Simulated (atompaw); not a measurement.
# Pseudopotential generation for Cf (Z = 98): PAW (atompaw), LDA (PW92), non-relativistic.

atompaw 4.2.0.5 input, output lines left out:

```
Cf 98
LDA-PW loggrid 2001 logderivrange -5 5 251
7 7 6 5 0 0
7 1 0
6 2 0
5 3 10
0 0 0
c
c
c
c
c
v
v
c
c
c
c
v
v
c
c
c
v
c
v
3
3.00 2.80 2.60 2.45
n
n
y
0.5
n
y
2.7
n
custom polynom2 7 10 vanderbiltortho sinc
4 0 vpsmatchnc
1.80
2.90
2.45
3.00
3.00
3.00
1.05
1.05
```

All-electron outer shells of the reference configuration (LDA (PW92), non-relativistic, ld1.x):

```
shell  level (eV)  outermost node (bohr)  outermost maximum (bohr)
   5p     -232.77                   0.39                      0.66
   5d     -130.82                   0.39                      0.71
   6s      -38.10                   0.80                      1.41
   6p      -22.60                   0.84                      1.55
   5f      -12.29                   0.38                      0.83
   7s       -3.42                   1.88                      3.92
   6d       -2.61                   0.95                      2.20
   7p       -1.38                   2.18                      5.09
```

What the tests gave:

```
Ghost test                                               : ghost state, extra bound levels that the all-electron valence spectrum of the same l lacks: s at -14.8 eV (other channels not judged); a true bound ghost makes a file unfit for plane-wave use (spherical-Bessel basis up to 400 Ry, 20 bohr box)
Lowest eigenvalue of the overlap operator                : 0.38 (s channel)
Overlap eigenvalues printed by atompaw (projector basis) : 0.08, 0.291, 1.05, 7.31, 97, 490, 3.59e+03, 1.03e+05
Share of each valence orbital outside the PAW sphere     : 6s 1 %, 7s 87 %, 6p 4 %, 7p 96 %, 6d 45 %, 5f 1 %
```

Generation and tests took about 1.6 s on one core of a shared server CPU.
